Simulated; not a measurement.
Reaction (ligand exchange at the Si–C bond): `CO[SiH](Cl)C#N` + CH₃NH₂ → `CN[SiH](Cl)OC` + `C#N`

Computed with an electronic-structure code on PBE0-D4/def2-TZVP structures; ΔE is electronic, products minus reactants. CCSD(T)/CBS is the MP2 limit (def2-TZVPP, def2-QZVPP) plus CCSD(T) − MP2 in def2-TZVPP, frozen cores. This one scheme is used for every species. DFT in def2-TZVPP. B3LYP here is the variant with VWN-RPA as its local correlation; programs differ in this. Each species was taken in one conformer, which may not be the lowest.

```
             level  ΔE (kJ/mol)
          B3LYP-D4        -33.4
            B2PLYP        -30.0
               PBE        -25.3
             B3LYP        -28.2
     HF/def2-TZVPP        -31.4
    MP2/def2-TZVPP        -31.9
SCS-MP2/def2-TZVPP        -30.0
     HF/def2-QZVPP        -31.7
```

What does CCSD(T)/CBS give? (Best estimate.)

The program gave: -33.4 kJ/mol. The listed levels differ from it by 0.0, 3.4, 8.1, 5.2, 2.0, 1.5, 3.4, 1.7 kJ/mol.

Largest T1 diagnostic among the species: 0.014.

From PBE to PBE0 (25 % exact exchange), in def2-TZVPP and without D4, ΔE moves by −3.4 kJ/mol. The D4 term adds −5.2 kJ/mol with B3LYP and −2.9 kJ/mol with PBE0; it sums over pairs of atoms, weighted by their polarisabilities, and B3LYP, whose exchange is more repulsive, gets the larger term.

CCSD(T)/CBS has its own doubt, a few kJ/mol and more with outer-core shells, so smaller differences from it don't rank the levels.

Wall times of runs on species here (3 to 14 atoms): PBE0-D4/def2-TZVPP single point (4 runs), 0.3 to 3.9 s each on 2 to 4 threads, plus one NVIDIA H100 GPU for one of the runs; PBE0-D4/def2-TZVP relaxation (4 runs), 1.3 to 60 s each on 2 to 4 threads, plus one NVIDIA H100 GPU for one of the runs. They ran on AMD EPYC 7R13 or Arm Neoverse V1 (where recorded). Some hosts and some GPUs were shared with other jobs. The program was a development build.
